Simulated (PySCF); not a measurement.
Compound: C3H9SSi (doublet state).
SMILES with atom numbers: `[CH3:1][C:2]([CH3:3])[S:4][SiH3:5]` (hydrogens: H6, H7, H8 on C1; H9, H10, H11 on C3; H12, H13, H14 on Si5)

Structure used (GFN2-xTB), in Å, numbered top down from 1:
```xyz
14
C3H9SSi angstrom
C     -1.9061   -1.0054    0.1099
C     -0.6199   -0.2663    0.2066
C     -0.6144    1.1338    0.7053
S      0.7007   -0.8663   -0.7403
Si     2.4872   -0.0825    0.1819
H     -2.3928   -1.0447    1.0868
H     -2.6033   -0.5180   -0.5808
H     -1.7351   -2.0196   -0.2418
H     -1.4770    1.2978    1.3487
H      0.2930    1.3513    1.2736
H     -0.6629    1.8584   -0.1154
H      3.5155   -0.8240   -0.5252
H      2.4473   -0.3688    1.6111
H      2.5673    1.3538   -0.0625
```

The hyperfine couplings belong to this conformer and change with its torsions.

The calculation used UKS B3LYP, pcH-1 on C H S Si, non-relativistic, mean-field spin-orbit, GIAO in PySCF 2.14.0. The structure is a single GFN2-xTB conformer in the gas phase; no vibrational or solvent corrections. The geometry wasn't refined by DFT: couplings that depend on bond lengths, twists or pyramidal angles can differ widely from those at the functional's own minimum. Stability of the SCF solution: not tested.

Principal values of hyperfine tensors in MHz (contact, dipolar and spin–orbit terms together), for some of the nuclei:

| atom | isotope | A1 | A2 | A3 |
| --- | --- | --- | --- | --- |
| C2 | 13C | 48.36 | 48.75 | 273.26 |
| H11 | 1H | 107.41 | 108.54 | 118.86 |
| H7 | 1H | 107.13 | 108.42 | 118.92 |
| H6 | 1H | 64.72 | 64.98 | 78.28 |
| H10 | 1H | 50.73 | 51.07 | 64.23 |
| C1 | 13C | -31.39 | -29.92 | -27.43 |
| Si5 | 29Si | -30.16 | -21.10 | -20.11 |
| C3 | 13C | -24.31 | -23.58 | -19.38 |

Question: Give the isotropic coupling of each nucleus in MHz and in mT (g = 2.0038), and the anisotropic part.

Answer: a_iso is a third of the trace, T = A − a_iso, and a(mT) = a(MHz)/(g × 13.996). The tensors hold a spin–orbit part: the run splits a_iso into a_FC + a_SO, and T includes its anisotropic share.

```tsv
atom	a_iso (MHz)	a_FC	a_SO	a_iso (mT)	T1	T2	T3
C2	123.46	123.26	0.19	4.402	-75.10	-74.71	149.80
H11	111.60	111.60	0.00	3.979	-4.19	-3.07	7.26
H7	111.49	111.48	0.01	3.975	-4.36	-3.07	7.43
H6	69.33	69.32	0.00	2.472	-4.61	-4.35	8.96
H10	55.34	55.33	0.01	1.973	-4.62	-4.27	8.89
C1	-29.58	-29.60	0.01	-1.055	-1.81	-0.34	2.15
Si5	-23.79	-23.87	0.08	-0.848	-6.37	2.69	3.68
C3	-22.42	-22.44	0.01	-0.800	-1.89	-1.16	3.05
```

Question: What spin density at the nucleus of Si5 lies behind its contact coupling (g_N = -1.11058)?

Answer: a_FC = 800.24 MHz bohr³ × g_N × ρ(0)/(2S). With a_FC = -23.87 MHz and 2S = 1, ρ(0) = 0.02686 bohr⁻³. The nuclear moment is negative, so coupling and spin density have opposite signs.

Question: H13 (1H, g_N = 5.58569) isn't in the table. Its spin density at the nucleus is 0.002735 bohr⁻³. What is its contact coupling?

Answer: By the same relation, a_FC = 12.23 MHz. Its full tensor has the principal values 10.01, 10.80, 15.88 MHz.

Question: Name the largest traceless tensor T of the table and describe it.

Answer: C2: -75.1, -74.7, 149.8 MHz (the dipolar term alone has -75.4, -74.6, 150.0), axial, in the ratio −1:−1:+2, the form that spin in one p orbital centred on that nucleus gives.

Question: In a single crystal, with the field along each principal axis of the tensor of C2 in turn, what first-order splitting does this nucleus give (isotropic g, quadrupole terms neglected)?

Answer: 2 lines (I = 1/2), spaced by |A_i|/(g × 13.996): 1.72, 1.74, 9.74 mT along the axes of A1, A2 and A3.

Time: 48 s wall (grids of density and orbitals included); peak memory 0.88 GiB. Hardware: Arm Neoverse V1, one thread, no GPU (shared host).
